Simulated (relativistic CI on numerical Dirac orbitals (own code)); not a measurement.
**Sensitivity of the levels of Bh LXVIII to α and to the nuclear radius**

Calculated at this level of theory: Dirac-Coulomb-Breit CI, KLI orbitals optimised for each configuration, derivatives by finite differences, unscaled Slater integrals, QED left out (own radial code, finite nucleus).

CI space (outside the closed core [Ar] 3d10 4s2): 4p⁶4d⁴, 4p⁶4d³4f, 4p⁵4d⁵, 4p⁶4d²4f², 4p⁶4d²5s². Levels of other configurations are missing.

With x = (α/α₀)² − 1 an excitation energy changes as ω = ω₀ + qx; K = 2q/ω₀ is the relative enhancement. Terms are leading LS components, so labels can repeat. The field-shift factor is F = δν/δ⟨r²⟩ for the transition from the lowest level.

Lowest level 4p⁶4d⁴ ³P0.

```csv
Level,ω₀ (cm⁻¹),q (cm⁻¹),F (GHz/fm²)
4p⁶4d⁴ ⁵D1,962039,1.062e+06,211
4p⁶4d⁴ ¹G4,1033137,1.057e+06,214
4p⁶4d⁴ ¹D2,1054350,1.065e+06,216
4p⁶4d⁴ ³F3,1070329,1.063e+06,217
4p⁶4d⁴ ⁵D2,1968336,2.12e+06,424
4p⁶4d⁴ ⁵D0,1972732,2.126e+06,425
4p⁶4d⁴ ³H4,1993853,2.122e+06,425
4p⁶4d⁴ ⁵D3,2002891,2.125e+06,426
4p⁶4d⁴ ³H5,2024861,2.117e+06,426
4p⁶4d⁴ ¹I6,2044839,2.114e+06,427
4p⁶4d⁴ ³D1,2053862,2.128e+06,429
4p⁶4d⁴ ³F3,2064975,2.119e+06,428
4p⁶4d⁴ ³G4,2076210,2.12e+06,429
4p⁶4d⁴ ³F2,2083242,2.123e+06,430
4p⁶4d⁴ ³F2,2148645,2.126e+06,434
4p⁶4d⁴ ³F4,2179733,2.126e+06,435
4p⁶4d⁴ ¹D2,2254232,2.134e+06,440
4p⁶4d⁴ ¹S0,2350258,2.143e+06,447
4p⁶4d⁴ ⁵D4,3003340,3.186e+06,639
4p⁶4d⁴ ⁵D3,3007237,3.185e+06,639
4p⁶4d⁴ ³D1,3034197,3.187e+06,641
4p⁶4d⁴ ³G5,3050061,3.184e+06,641
4p⁶4d⁴ ³H6,3054687,3.181e+06,641
```

At this charge energies of transitions that change n are usually good to better than 1 %, and those within a shell (Δn = 0) to a few per cent.

Question: Which transition from the lowest level has the largest |K|?

Answer: 4p⁶4d⁴ ⁵D1 at 962039 cm⁻¹, K = 2.21.
